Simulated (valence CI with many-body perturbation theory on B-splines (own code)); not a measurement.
E1 transitions of Sg IV

Computed by valence CI with perturbative core correlation (CI+MBPT): three valence electrons over a frozen Dirac-Fock core [Rn] 5f14, a basis of 7 s, 7 p, 8 d, 6 f, 4 g, 1 h functions for each j, with the one-electron correlation potential Σ1 (screened to all orders), the two-electron term Σ2, the three-electron term Σ3, Breit, model QED; selected single and double excitations, second order for the rest (own B-spline code, finite nucleus).

No measured spectrum was set against this ion. As an estimate, terms of the open shell hold to 2 to 4 % of their energy, and close levels can change places; different configurations can be misplaced against each other by 1,000 to 8,000 cm⁻¹. The list stops below the first excitations out of the core.

Lines 251 to 300 of 600 in falling wavelength, among levels below 21.107 eV, chosen from the strongest by gf and those to the six lowest levels. Wavelengths and rates use the calculated energies, so an error of 2000 cm⁻¹ moves a line at 128.4 nm by 2.6 % and its rate by three times that or more. Electric multipoles are in the length gauge, E1 and E2 with the static RPA response of the core. Weak lines are less certain than strong ones. Lines between different terms over intervals too small for the method are left out, as are lines whose strength nearly cancels. Where a level lies close to another of its J and parity, the split of strength between their lines is uncertain. The highest levels of a list are the least certain.

Levels are named by their leading jj configuration (3d3/2^4 stands for four electrons in 3d with j = 3/2), which in mixed levels can hold well under half, so a name can repeat and another be missing. Letters in brackets count levels of one name in rising energy.

```
λ vac (nm)                          Upper                       Lower   A (s⁻¹)  S (a.u.)
     128.4             (7s^2 7p3/2) J=3/2      (6d3/2 6d5/2 7s) J=1/2  1.51e+08  6.32e-01
     127.6  (6d3/2 6d5/2 7p3/2) J=5/2 [c]   (6d3/2 6d5/2^2) J=3/2 [b]  1.57e+08  9.67e-01
     127.5         (6d5/2 7s 7p1/2) J=5/2       (6d3/2^2 6d5/2) J=3/2  1.22e+07  7.48e-02
     127.4         (6d5/2 7s 7p1/2) J=7/2       (6d3/2^2 6d5/2) J=7/2  1.08e+08  8.80e-01
     127.1  (6d3/2 6d5/2 7p3/2) J=3/2 [c]   (6d3/2 6d5/2^2) J=5/2 [b]  5.37e+08  2.17e+00
     126.9      (6d3/2^2 7p3/2) J=5/2 [b]  (6d3/2 6d5/2 7s) J=7/2 [a]  1.55e+08  9.41e-01
     126.8  (6d3/2 6d5/2 7p1/2) J=5/2 [c]          (6d3/2^2 7s) J=3/2  7.21e+07  4.35e-01
     126.4  (6d3/2 6d5/2 7p3/2) J=3/2 [c]   (6d3/2 6d5/2^2) J=3/2 [b]  4.74e+08  1.89e+00
     126.3      (6d3/2^2 7p3/2) J=7/2 [a]       (6d3/2^2 6d5/2) J=9/2  5.64e+08  4.48e+00
     126.3     (6d5/2 7s 7p3/2) J=5/2 [b]             (6d5/2^3) J=5/2  6.37e+08  3.79e+00
     126.2  (6d3/2 6d5/2 7p3/2) J=3/2 [d]      (6d3/2 6d5/2 7s) J=1/2  1.74e+08  6.89e-01
     126.1     (6d3/2 6d5/2 7p3/2) J=11/2      (6d3/2 6d5/2^2) J=11/2  1.36e+08  1.62e+00
     125.6  (6d3/2 6d5/2 7p3/2) J=9/2 [a]       (6d3/2 6d5/2^2) J=9/2  3.38e+08  3.31e+00
     125.5          (6d5/2^2 7p1/2) J=9/2  (6d3/2 6d5/2 7s) J=7/2 [a]  2.61e+08  2.55e+00
     125.2      (6d5/2^2 7p3/2) J=7/2 [a]             (6d5/2^3) J=9/2  9.99e+07  7.75e-01
     125.1      (6d3/2^2 7p3/2) J=5/2 [a]       (6d3/2^2 6d5/2) J=7/2  3.95e+08  2.29e+00
     125.1  (6d3/2 6d5/2 7p3/2) J=5/2 [a]   (6d3/2 6d5/2^2) J=5/2 [a]  1.14e+08  6.61e-01
     124.8      (6d3/2^2 7d3/2) J=3/2 [a]  (6d3/2 7s 7p1/2) J=3/2 [b]  2.31e+08  8.85e-01
     124.4     (6d5/2 7s 7p3/2) J=5/2 [b]             (6d5/2^3) J=3/2  2.42e+08  1.38e+00
     124.3  (6d3/2 6d5/2 7p3/2) J=7/2 [d]          (6d5/2^2 7s) J=9/2  1.57e+08  1.19e+00
     124.3      (6d3/2^2 7p3/2) J=3/2 [b]   (6d3/2 6d5/2^2) J=5/2 [a]  1.64e+08  6.22e-01
     124.2      (6d3/2^2 7p3/2) J=7/2 [b]  (6d3/2 6d5/2 7s) J=7/2 [a]  2.88e+08  2.18e+00
     123.9          (6d5/2^2 7p1/2) J=9/2       (6d3/2^2 6d5/2) J=9/2  6.21e+07  5.83e-01
     123.9         (6d5/2 7s 7p1/2) J=5/2       (6d3/2^2 6d5/2) J=5/2  1.31e+08  7.36e-01
     123.5      (6d3/2^2 7p3/2) J=3/2 [a]       (6d3/2^2 6d5/2) J=1/2  1.19e+08  4.42e-01
     123.5      (6d3/2^2 7p3/2) J=7/2 [a]       (6d3/2^2 6d5/2) J=7/2  1.67e+08  1.24e+00
     123.5  (6d3/2 6d5/2 7p1/2) J=3/2 [b]          (6d3/2^2 7s) J=3/2  3.23e+07  1.20e-01
     123.3     (6d3/2 7s 7p3/2) J=3/2 [a]  (6d3/2 6d5/2 7s) J=5/2 [b]  2.57e+08  9.50e-01
     123.1         (6d3/2 7s 7p1/2) J=1/2             (6d3/2^3) J=3/2  3.07e+08  5.65e-01
     123.0      (6d5/2^2 7p3/2) J=5/2 [a]   (6d3/2 6d5/2^2) J=5/2 [c]  1.42e+08  7.85e-01
     123.0         (6d5/2^2 7p3/2) J=11/2             (6d5/2^3) J=9/2  6.89e+08  7.59e+00
     122.6      (6d3/2^2 7p3/2) J=7/2 [b]       (6d3/2^2 6d5/2) J=9/2  4.64e+08  3.38e+00
     122.6      (6d3/2^2 7p3/2) J=5/2 [b]       (6d3/2^2 6d5/2) J=7/2  5.06e+08  2.76e+00
     122.6      (6d3/2^2 7p3/2) J=3/2 [a]       (6d3/2^2 6d5/2) J=3/2  2.27e+08  8.26e-01
     122.4     (6d5/2 7s 7p3/2) J=7/2 [b]             (6d5/2^3) J=5/2  3.34e+08  2.42e+00
     122.1  (6d3/2 6d5/2 7p3/2) J=5/2 [a]  (6d3/2 6d5/2 7s) J=5/2 [b]  4.65e+08  2.51e+00
     121.9      (6d3/2^2 7p3/2) J=5/2 [a]       (6d3/2^2 6d5/2) J=3/2  1.97e+07  1.05e-01
     121.8  (6d3/2 6d5/2 7p3/2) J=3/2 [b]      (6d5/2^2 7s) J=5/2 [a]  3.76e+08  1.34e+00
     121.6  (6d3/2 6d5/2 7p3/2) J=7/2 [a]      (6d3/2 6d5/2 7s) J=9/2  1.15e+08  8.18e-01
     121.5             (7s^2 7p1/2) J=1/2       (6d3/2^2 6d5/2) J=3/2  3.94e+07  6.98e-02
     121.5  (6d3/2 6d5/2 7p3/2) J=7/2 [b]       (6d3/2 6d5/2^2) J=9/2  8.97e+08  6.35e+00
     121.4      (6d5/2^2 7p3/2) J=5/2 [a]   (6d3/2 6d5/2^2) J=7/2 [b]  1.30e+08  6.89e-01
     121.3  (6d3/2 6d5/2 7p3/2) J=9/2 [a]      (6d3/2 6d5/2 7s) J=9/2  8.54e+07  7.52e-01
     121.3      (6d3/2^2 7p3/2) J=3/2 [b]  (6d3/2 6d5/2 7s) J=5/2 [b]  3.23e+08  1.14e+00
     121.3          (6d3/2^2 7d3/2) J=1/2  (6d3/2 7s 7p1/2) J=3/2 [a]  3.22e+08  5.68e-01
     121.2  (6d3/2 6d5/2 7p3/2) J=9/2 [b]      (6d3/2 6d5/2^2) J=11/2  1.77e+09  1.56e+01
     121.2      (6d5/2^2 7p3/2) J=7/2 [a]   (6d3/2 6d5/2^2) J=5/2 [c]  1.26e+08  8.88e-01
     120.9  (6d3/2 6d5/2 7p3/2) J=5/2 [c]      (6d5/2^2 7s) J=5/2 [a]  5.62e+08  2.94e+00
     120.9  (6d3/2 6d5/2 7p3/2) J=7/2 [c]  (6d3/2 6d5/2 7s) J=7/2 [b]  1.14e+08  7.94e-01
     120.8  (6d3/2 6d5/2 7p3/2) J=7/2 [a]   (6d3/2 6d5/2^2) J=7/2 [a]  4.63e+08  3.22e+00
```

The run behind this needed 2.6 min (wall time) on one thread of Arm Neoverse V1. The host was shared with other jobs, which can slow a run.
